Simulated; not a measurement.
Program: an electronic-structure code. Geometries: PBE0-D4/def2-TZVP. ΔE: electronic, gas phase. CCSD(T)/CBS is the MP2 limit (def2-TZVPP, def2-QZVPP) plus CCSD(T) − MP2 in def2-TZVPP, frozen cores. This one scheme is used for every species. DFT in def2-TZVPP. B3LYP here is the variant with VWN-RPA as its local correlation; programs differ in this. HSE06 is defined as in plane-wave codes. One conformer a species, not always the lowest.

Consider the formal exchange of groups at a B–Si bond: `CB[SiH2]Cl` + `C1[SiH2][SiH2]1` → `CBC1[SiH2][SiH2]1` + `[SiH3]Cl`.

`CB[SiH2]Cl`:

Cartesian coordinates in Å:
```
C 0.887 -0.629 1.158
B -0.160 -0.711 0.016
Si -0.626 0.920 -1.070
Cl -2.322 0.683 -2.228
H 1.542 0.244 1.164
H 0.267 -0.564 2.070
H 1.476 -1.542 1.281
H -0.717 -1.751 -0.192
H 0.501 1.239 -1.993
H -0.848 2.112 -0.207
```

`C1[SiH2][SiH2]1`:

```xyz
9

C     0.061    0.730    0.664
Si    0.569   -1.065    0.313
Si   -0.636    0.267   -1.039
H    -0.657    0.893    1.465
H     0.855    1.473    0.688
H    -0.068   -2.102    1.157
H     2.014   -1.304    0.089
H    -0.029    0.953   -2.203
H    -2.110    0.156   -1.134
```

`CBC1[SiH2][SiH2]1`:

Z-matrix (Å, degrees):
```
C
B 1 1.564
H 1 1.092 2 114.8
H 1 1.098 2 108.9 3 -121.4
H 1 1.096 2 110.8 3 123.8
C 2 1.523 1 124.9 3 3.5
H 2 1.210 1 117.8 3 -176.2
Si 6 1.904 2 112.4 1 149.8
Si 6 1.927 2 105.8 1 -134.6
H 6 1.088 2 118.6 1 1.7
H 8 1.479 6 117.0 2 -18.2
H 8 1.482 6 114.3 2 -153.6
H 9 1.479 6 116.9 2 10.0
H 9 1.482 6 113.2 2 143.3
```

`[SiH3]Cl`:

```xyz
5

Si   -0.002    0.083    0.098
Cl    0.027   -1.240   -1.472
H     1.295   -0.002    0.809
H    -1.112   -0.288    1.005
H    -0.208    1.447   -0.439
```

```csv
level,ΔE (kJ/mol),difference from CCSD(T)/CBS
LDA (SPW92),-76.3,1.8
PBE-D4,-69.3,8.8
revPBE-D4,-70.3,7.8
BLYP-D4,-70.6,7.5
r2SCAN-D4,-74.5,3.6
B97M-V,-71.8,6.3
PBE0-D4,-72.0,6.1
B3LYP-D4,-72.5,5.6
r2SCANh-D4,-75.3,2.8
r2SCAN0-D4,-76.4,1.7
HSE06-D4,-72.0,6.1
BHLYP-D4,-75.3,2.8
ωB97X-V,-72.2,5.9
ωB97M-V,-78.9,-0.8
B2PLYP,-75.3,2.8
PBE-QIDH,-78.8,-0.7
PBE,-66.3,11.8
revPBE,-61.9,16.2
BLYP,-64.3,13.8
r2SCAN,-73.5,4.6
PBE0,-69.3,8.8
r2SCAN0,-75.2,2.9
HSE06,-69.5,8.6
BHLYP,-71.6,6.5
CAM-B3LYP,-71.0,7.1
LC-ωPBE,-70.3,7.8
RPA@PBE/def2-TZVPP,-77.9,0.2
HF/def2-SVP,-70.6,7.5
MP2/def2-SVP,-89.1,-11.0
CCSD/def2-SVP,-78.2,-0.1
HF/def2-TZVPP,-69.6,8.5
MP2/def2-TZVPP,-88.2,-10.1
SCS-MP2/def2-TZVPP,-83.4,-5.3
CCSD/def2-TZVPP,-75.9,2.2
CCSD(T)/def2-TZVPP,-78.5,-0.4
HF/def2-QZVPP,-70.1,8.0
SCS-MP2/def2-QZVPP,-83.1,-5.0
HF/CBS(def2),-70.2,7.9
MP2/CBS(def2),-87.7,-9.6
CCSD/CBS(def2),-75.4,2.7
CCSD(T)/CBS,-78.1,0
```

Largest T1 diagnostic among the species: 0.013.

From PBE to PBE0 (25 % exact exchange), in def2-TZVPP and without D4, ΔE moves by −3.1 kJ/mol. The D4 term adds −4.8 kJ/mol with B3LYP and −2.7 kJ/mol with PBE0; it sums over pairs of atoms, weighted by their polarisabilities, and B3LYP, whose exchange is more repulsive, gets the larger term. Leaving LDA and LC-ωPBE aside and taking each functional with its dispersion term where it has one, the values spread over 9.6 kJ/mol, from ωB97M-V to PBE-D4. LDA lies −10.0 kJ/mol from PBE without D4.

CCSD(T)/CBS has its own doubt, a few kJ/mol and more with outer-core shells, so smaller differences from it don't rank the levels.

Wall times of runs on species here (5 to 14 atoms): HSE06-D4/def2-TZVPP single point, 1.3 s on 2 threads; CCSD(T)/def2-SVP single point (4 runs), 0.91 to 6.5 s each on 2 to 4 threads; r2SCAN-D4/def2-TZVPP single point (4 runs), 2.9 to 8 s each on 2 to 4 threads; r2SCANh-D4/def2-TZVPP single point (4 runs), 2.3 to 8.5 s each on 2 to 4 threads; CCSD(T)/def2-QZVPP single point, 24 s on 2 threads; PBE0-D4/def2-TZVP vibrational analysis (4 runs), 13 s to 3.6 min each on 2 to 4 threads. They ran on various AMD EPYC and Arm Neoverse processors (where recorded). Some hosts were shared with other jobs. The program was a development build.
